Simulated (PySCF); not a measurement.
Ranking problems on computed properties.

All species are isolated and taken at one optimised geometry, non-relativistic unless stated; the electronic structure was computed with PySCF and density fitting.

The conformers computed, where there is a choice (atom-mapped SMILES and torsion angles):
- `[CH3:1][O:2][CH2:3][C:4]1=[CH:5][CH:6]=[CH:7][C@:8]1([CH3:9])[F:10]`: C1–O2–C3–C4 76°, O2–C3–C4–C5 14°
- `[N:1]#[C:2][CH2:3][C:4]#[C:5][C@@H:6]1[SiH2:7][C@H:8]1[SiH2:9][Cl:10]`: Si7–C8–Si9–Cl10 -89°
- `[F:1][C:2]([F:3])([F:4])[CH2:5][NH:6][Si@H:7]1[CH2:8][CH:9]=[N:10]1`: F1–C2–C5–N6 -175°, C2–C5–N6–Si7 -78°, C5–N6–Si7–C8 96°
- `[CH2:1]=[CH:2][Si:3]([SiH3:4])[CH:5]([F:6])[F:7]`: C1–C2–Si3–Si4 28°, C2–Si3–C5–F6 69°
- `[CH3:1][C:2](=[S:3])[C@@H:4]([Cl:5])[C@H:6]([Cl:7])[C@@H:8]1[CH2:9][SiH2:10]1`: C1–C2–C4–Cl5 -24°, C2–C4–C6–Cl7 -65°, C4–C6–C8–C9 -80°
- `[CH3:1][CH2:2][C@@H:3]([F:4])[C@H:5]1[CH:6]=[CH:7][CH2:8]1`: C1–C2–C3–F4 64°, C2–C3–C5–C6 74°
- `[CH3:1][CH2:2]/[CH:3]=[N:4]/[SiH2:5][PH2:6]`: C1–C2–C3–N4 -125°, C3–N4–Si5–P6 110°, H–P6–Si5–N4 61°, H–P6–Si5–N4 154°
- `[N:1]#[C:2][SiH2:3][CH2:4][CH2:5][NH:6][SiH2:7][F:8]`: C2–Si3–C4–C5 55°, Si3–C4–C5–N6 58°, C4–C5–N6–Si7 -133°, C5–N6–Si7–F8 178°
- `[CH3:1][CH2:2][C@:3]1([CH2:4][F:5])[C@@H:6]2[CH2:7][C@H:8]12`: C1–C2–C3–C4 86°, C2–C3–C4–F5 -176°

The conformers of `CNC(=O)C/C=C/[SiH2]O[SiH3]` and `O=S(=O)(O)[C@@H]1CO[SiH2]S1` aren't listed.

(1) Rank by HOMO energy, lowest first (PBE0/pcSseg-1 at GFN2-xTB geometries).
A. `COCC1=CC=C[C@]1(C)F`
B. `N#CCC#C[C@@H]1[SiH2][C@H]1[SiH2]Cl`
C. `CNC(=O)C/C=C/[SiH2]O[SiH3]`
D. `N(CC(F)(F)F)[Si@H]1CC=N1`
E. `O=S(=O)(O)[C@@H]1CO[SiH2]S1`

(2) Rank by smallest rotational constant, highest first (GFN2-xTB).
A. `CC/C=N/[SiH2]P`
B. `CC[C@@H](F)[C@H]1C=CC1`
C. `[SiH2]1C[C@H]1[C@H]([C@@H](C(=S)C)Cl)Cl`
D. `[CH+]=[C]C1=C(F)CC=C1` [radical]
E. `C=C[Si]([SiH3])C(F)F` [radical]
F. `FC(F)(F)CN[Si@H]1CC=N1`
G. `N#C[SiH2]CCN[SiH2]F`
H. `N#CCC#C[C@@H]1[SiH2][C@H]1[SiH2]Cl`

(3) Rank by dipole moment, highest first (PBE0/pcSseg-1 at GFN2-xTB geometries).
A. `FC(F)(F)CN[Si@H]1CC=N1`
B. `CC(=S)[C@H]([C@H](Cl)[C@H]1[SiH2]C1)Cl`
C. `N#CCC#C[C@@H]1[SiH2][C@H]1[SiH2]Cl`
D. `CC[C@@H](F)[C@H]1C=CC1`
E. `CC[C@]1(CF)[C@@H]2C[C@@H]21`

(4) By how much do the two ends of that ranking differ?

(5) Rank by HOMO–LUMO gap, highest first (PBE0/pcSseg-1 at GFN2-xTB geometries).
A. `FC(F)(F)CN[Si@H]1CC=N1`
B. `CC[C@]1(CF)[C@@H]2C[C@@H]21`
C. `O=S(=O)(O)[C@@H]1CO[SiH2]S1`
D. `COCC1=CC=C[C@]1(C)F`
E. `CC[C@@H](F)[C@H]1C=CC1`
F. `C([C@H]([C@H](Cl)[C@@H]1C[SiH2]1)Cl)(C)=S`

Answers

(1) E (-7.43 eV), C (-7.17 eV), B (-7.02 eV), D (-6.81 eV), A (-6.45 eV).

(2) D (1.237 GHz), B (1.048 GHz), E (0.792 GHz), A (0.739 GHz), G (0.670 GHz), F (0.581 GHz), C (0.435 GHz), H (0.264 GHz).

(3) C (2.61 D), B (1.77 D), D (1.60 D), E (1.15 D), A (0.95 D).

(4) By 1.66 D, between `N#CCC#C[C@@H]1[SiH2][C@H]1[SiH2]Cl` and `FC(F)(F)CN[Si@H]1CC=N1`.

(5) B (8.60 eV), E (7.66 eV), C (7.29 eV), A (6.38 eV), D (5.20 eV), F (4.32 eV).

Run times: 12 timed runs behind this (inputs of 13 to 23 atoms) took 36 s to 2.2 min of wall time each (median 60 s), on one thread of various Arm Neoverse processors. The hosts were shared with other jobs, which can slow a run.
